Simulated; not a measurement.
The numbers below are computed, except where a source is named.
Ionisation of neutral plutonium, [Rn] 5f6 7s2, to Pu+, [Rn] 5f6 7s1, under several functionals. Dirac Kohn-Sham, spin-unpolarised, spherical densities, point nucleus; open shells are shared between the two j in proportion to 2j + 1; a radial shooting solver on a logarithmic mesh with Libxc functionals.

functional,E(Pu) (hartree),Exc (hartree),IE (eV),-e(HOMO) (eV),<r> HOMO (bohr),IE error (eV)
OLYP,-29701.4903,-508.2473,5.948,1.476,1.464,-0.078
RPBE,-29692.7846,-499.2690,6.234,1.438,1.486,+0.208
"LDA (Slater exchange, VWN5 correlation)",-29677.2855,-483.6401,6.586,1.624,1.488,+0.561
PBEsol,-29684.8177,-491.2302,6.378,1.489,1.487,+0.352
revPBE,-29692.5716,-499.0543,6.254,1.432,1.486,+0.228
exchange-only B88,-29688.2159,-494.6415,5.768,0.558,1.515,-0.258
"LDA (Slater exchange, Perdew-Zunger correlation)",-29677.2603,-483.6144,6.594,1.619,1.489,+0.569
exchange-only LDA,-29667.2201,-473.4658,5.720,0.477,1.516,-0.306

NIST Atomic Spectra Database: 6.026 eV (measured). Closest: OLYP. The Delta-SCF values span 0.87 eV, the total energies 34.27 hartree. The highest occupied level is 5f7/2. Spin polarisation and multiplet splitting are left out, so open shells lie too high by an amount that depends on their filling. Sharing an open shell by 2j + 1 raises it above the true ground level by a part of the spin-orbit splitting, which enters the differences from NIST.

Beside tabulated values, note that spin-unpolarised runs miss the spin-polarisation part of the exchange energy of open shells.

Timing: 16 timed runs behind this needed 0.21 to 0.38 s of wall time each (median 0.23 s), on one thread (processor not recorded).
